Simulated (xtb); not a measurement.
xtb input:

```bash
xtb mol.xyz --gfn 2 --sp --chrg 0 --uhf 0
```
mol.xyz:
```
2

K     -0.00000000    -0.00000000    -1.98622517
K      0.00000000     0.00000000     1.98622517
```

### Question
Which total energy does the run end on?

### Answer
-0.38193 Eh (GFN2-xTB).
